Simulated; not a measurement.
A set of 12 reactions (ligand exchange), with CCSD(T)/CBS values in kJ/mol:

| reaction | ΔE |
| --- | --- |
| `O[SiH2]/C=C\[SiH](O)O` + `S[SiH2]Cl` → `O[SiH](O)S[SiH2]Cl` + `C=C[SiH2]O` | -67.7 |
| `F[SiH](F)N[SiH](Cl)Cl` + `C=C[SiH2]S` → `C=C[SiH2]S[SiH](F)F` + `N[SiH](Cl)Cl` | 8.8 |
| `[NH2][Sn]([Cl])([Cl])[Cl]` + `CC(C)(C)N` → `CC(C)(C)[NH][Sn]([Cl])([Cl])[Cl]` + NH₃ | -15.5 |
| `C[SiH](O)O[SiH3]` + HI → `C[SiH](O)I` + `O[SiH3]` | 34.8 |
| `NB(O)O` + `NCF` → `NB(O)NCF` + H₂O | 32.8 |
| `C[O][In]([OH])[Br]` + H₂S → `[OH][In]([SH])[Br]` + CH₃OH | -70.8 |
| `OBN[SiH2]O` + `N[SiH3]` → `O[SiH2]N[SiH3]` + `NBO` | -21.5 |
| `C[BH][AlH][SiH2]C` + `C[SeH]` → `C[SiH2][Se]C` + `C[BH][AlH2]` | -62.9 |
| `[CH3][GeH2][CH2][AlH2]` + `C[SiH2]O` → `C[SiH2][O][GeH2][CH3]` + `[CH3][AlH2]` | -46.7 |
| `[SiH3][GeH]1[CH2][NH]1` + `CNCS` → `CNCS[SiH3]` + `[CH2]1[NH][GeH2]1` | -37.0 |
| `CO[BH][ZnH]` + CH₃SH → `C[S][ZnH]` + `BOC` | -117.4 |
| `NBO` + `CNC` → `CN(C)BN` + H₂O | 13.3 |

Program: an electronic-structure code. Geometries: PBE0-D4/def2-TZVP. ΔE: electronic, gas phase. CBS: MP2 limit from def2 TZ/QZ plus the TZ coupled-cluster correction, frozen cores. This one scheme is used for every species. Functionals use def2-TZVPP. B3LYP here is the variant with VWN-RPA as its local correlation; programs differ in this. Elements past krypton have def2 core potentials. For Br, Ge, I, In, Se, Sn outer-core shells are correlated without core-valence functions, which leaves a few kJ/mol of doubt a bond. Scalar relativity is left out up to krypton. One conformer a species, not always the lowest.

Give the mean, mean absolute and largest difference (level minus CCSD(T)/CBS, kJ/mol) for: PBE-D4, r2SCAN-D4, PBE0-D4, B3LYP-D4, ωB97X-V, B2PLYP, PBE, MP2/def2-TZVPP, SCS-MP2/def2-TZVPP, CCSD(T)/def2-TZVPP, HF/def2-QZVPP, MP2/def2-QZVPP, MP2/CBS(def2), CCSD/CBS(def2). (An estimate is asked.)

Computed: 
```
             level  mean  mean absolute  largest
            PBE-D4   1.7            6.4     14.4
         r2SCAN-D4   1.1            3.5      6.8
           PBE0-D4   0.5            5.1    -11.2
          B3LYP-D4   1.2            4.4    -11.5
           ωB97X-V   1.7            3.7      7.5
            B2PLYP   2.6            4.7     13.1
               PBE   4.1            8.6     17.7
    MP2/def2-TZVPP  -1.9            2.0     -6.9
SCS-MP2/def2-TZVPP   0.5            3.3     -9.2
CCSD(T)/def2-TZVPP   2.9            3.4      8.6
     HF/def2-QZVPP   2.3           14.8    -35.2
    MP2/def2-QZVPP  -3.6            3.6    -10.3
     MP2/CBS(def2)  -4.8            5.0    -12.6
    CCSD/CBS(def2)   0.6            2.0      4.6
```

The largest T1 diagnostic in the set is 0.016, for `CO[BH][ZnH]` (customary mark 0.02).

CCSD(T)/CBS is a level of theory with its own doubt, and the functionals carry their triple-zeta basis error, so these figures describe this set and don't rank the functionals.

Wall-clock times of runs on species here (2 to 19 atoms): PBE-D4/def2-TZVPP single point (46 runs), 0.2 to 9.5 s each on 2 to 6 threads, plus one NVIDIA H100 GPU for 6 of the runs; B3LYP-D4/def2-TZVPP single point (46 runs), 0.25 to 22 s each on 2 to 6 threads, plus one NVIDIA H100 GPU for 6 of the runs; MP2/def2-QZVPP single point (32 runs), 3.2 to 45 s each on 2 to 6 threads, plus one NVIDIA H100 GPU for 9 of the runs; PBE0-D4/def2-TZVP vibrational analysis (32 runs), 0.8 s to 8.9 min each on 2 to 4 threads, plus one NVIDIA H100 GPU for one of the runs. They ran on various AMD EPYC, Arm Neoverse and Intel Xeon processors (where recorded). Some hosts and some GPUs were shared with other jobs. The program was a development build.
